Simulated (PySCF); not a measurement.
Spectrum to structure. Computed with TDDFT CAM-B3LYP/def2-SVPD, vertical, gas phase, core orbitals frozen in the response (PySCF). Geometries: PBE0-D3(BJ)/def2-SVP, one conformer each.

```json
{"state": "S1", "E (eV)": "6.71", "λ (nm)": "184.7", "f": "0.010"}
{"state": "S2", "E (eV)": "7.11", "λ (nm)": "174.4", "f": "0.494"}
{"state": "S3", "E (eV)": "7.51", "λ (nm)": "165.1", "f": "0.028"}
{"state": "S4", "E (eV)": "7.81", "λ (nm)": "158.7", "f": "0.0048"}
{"state": "S5", "E (eV)": "7.92", "λ (nm)": "156.6", "f": "0.012"}
{"state": "S6", "E (eV)": "8.29", "λ (nm)": "149.5", "f": "0.0023"}
{"state": "S7", "E (eV)": "8.31", "λ (nm)": "149.1", "f": "0.017"}
{"state": "S8", "E (eV)": "8.40", "λ (nm)": "147.6", "f": "0.015"}
{"state": "S9", "E (eV)": "8.45", "λ (nm)": "146.7", "f": "0.013"}
{"state": "S10", "E (eV)": "8.65", "λ (nm)": "143.3", "f": "0.0089"}
```

Triplets computed (Tamm–Dancoff): 4.21, 6.14, 7.35, 7.44 eV.

Orbital energies (eV): HOMO-3 -10.57, HOMO-2 -10.27, HOMO-1 -9.88, HOMO -9.06, LUMO 0.76, LUMO+1 1.38, LUMO+2 1.61.

Question: Which candidate is it? All have the formula C5H12Si.
A. `C/C=C(\C)C[SiH3]`
B. `C=CCCC[SiH3]`
C. `C[SiH]1CCCC1`
D. `CC(C)[C@H]1C[SiH2]1`
E. `C=C[SiH2]CCC`

Answer: E. Its S1 lies at 6.71 eV; the nearest of the others has S1 at 6.28 eV. S1 is HOMO-1→LUMO (50%), HOMO-2→LUMO (38%). Löwdin shares by element: HOMO carbon 70% or more, silicon 10% (atoms not listed hold the other 20%); LUMO carbon 66% or more, silicon 9%, hydrogen 6% or more (atoms not listed hold the other 19%). At the same level the other candidates give, for their lowest levels:
- `C[SiH]1CCCC1`: 7.64 eV (f 0.016); 7.94 eV (f 0.011); 8.01 eV (f 0.005); 8.24 eV (f 0.051); 8.28 eV (f 0.059); T1 7.42 eV; HOMO -9.19, LUMO 1.32 eV
- `C=CCCC[SiH3]`: 7.30 eV (f 0.040); 7.37 eV (f 0.527); 7.77 eV (f 0.006); 7.82 eV (f 0.031); 8.06 eV (f 0.002); T1 4.36 eV; HOMO -8.76, LUMO 1.18 eV
- `C/C=C(\C)C[SiH3]`: 6.09 eV (f 0.038); 6.39 eV (f 0.342); 6.81 eV (f 0.011); 7.06 eV (f 0.021); 7.16 eV (f 0.042); T1 3.93 eV; HOMO -7.74, LUMO 1.12 eV
- `CC(C)[C@H]1C[SiH2]1`: 6.28 eV (f 0.187); 6.35 eV (f 0.024); 6.80 eV (f 0.014); 6.91 eV (f 0.037); 7.12 eV (f 0.002); T1 4.93 eV; HOMO -7.95, LUMO 1.15 eV

Conformer computed: `[CH2:1]=[CH:2][SiH2:3][CH2:4][CH2:5][CH3:6]`: C1–C2–Si3–C4 123°, C2–Si3–C4–C5 179°, Si3–C4–C5–C6 180°.

Timing: 5 timed runs behind this (TDDFT CAM-B3LYP/def2-SVPD; inputs of 18 atoms) took 89 s to 3.9 min of wall time each (median 2.8 min), on one thread of various Intel Xeon processors (where recorded). Some hosts were shared with other jobs.
